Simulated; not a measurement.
Two structures of CH6ClNSi, singlet, reached by relaxing down either side of one saddle point (PBE0-D4/def2-TZVP). Energies are electronic, without zero-point energy. Computed with an electronic-structure code (basis: def2-TZVPP and def2-QZVPP); correlated methods freeze the cores. Extrapolation: Hartree–Fock as exp(−7.88 √X), correlation as X^−2.97. First:

Si1  (0.778, -0.834, -0.771)
H2  (0.491, -1.509, -2.055)
N3  (-0.600, 0.045, -0.315)
C4  (-0.752, 0.701, 0.968)
H5  (-1.156, 0.458, -1.049)
H6  (1.134, -1.763, 0.324)
Cl7  (2.480, 0.312, -1.077)
H8  (-0.201, 0.143, 1.729)
H9  (-0.373, 1.730, 0.973)
H10  (-1.802, 0.718, 1.274)
(Å)

Second:

```xyz
10
angstrom
Si 1.0970 -0.6797 -0.0035
H -0.2235 -1.0059 -2.9724
N -0.0902 -0.2092 0.8954
C -0.8003 0.9370 1.3451
H -0.7674 -1.0812 -2.4653
H 1.4264 -2.1028 -0.1263
Cl 2.4110 0.4048 -1.1324
H -0.7795 0.9864 2.4398
H -0.4178 1.8896 0.9600
H -1.8559 0.8610 1.0597
```

(1) Which bonds change from the first to the second?

(2) Give the saddle point's structure and its height above each. (Judge from chemistry; the value comes from the calculation.)

The T1 diagnostic stays at or below 0.016.

## Answers

(1) CH₆ClNSi ([CH3][NH][SiH2][Cl]) → CH₄ClNSi ([CH3][N][SiH][Cl]) + H₂; bonds formed: H2–H5; bonds broken: Si1–H2, N3–H5.

(2) Computed: 82.16 kcal/mol above the first and 25.11 kcal/mol above the second (CCSD(T) at an estimated basis limit (MP2 extrapolated from triple and quadruple zeta, plus CCSD(T) − MP2 in triple zeta)).
```xyz
10
angstrom
Si 0.9291 -0.6699 -0.5303
H -0.0156 -1.0527 -1.9659
N -0.3365 0.0960 0.0568
C -0.8759 0.8588 1.1338
H -0.5355 -0.6237 -1.3737
H 1.3811 -2.0520 -0.2353
Cl 2.5767 0.2034 -1.3837
H -0.8338 0.3322 2.0956
H -0.3606 1.8187 1.2602
H -1.9291 1.0892 0.9427
```

Labels in which every atom is bracketed show which atoms are joined, not bond orders.

For scale, one of the runs: CCSD(T)/def2-TZVPP, 230 basis functions, launched by `dft run in.yaml --threads 4 --pin off --events-out ev --progress --plain --max-ram 9574MiB`. Time: 23 s of wall clock on 4 CPU threads of an Intel Xeon 6975P-C; the host was shared. Peak host memory: 4.2 GiB.
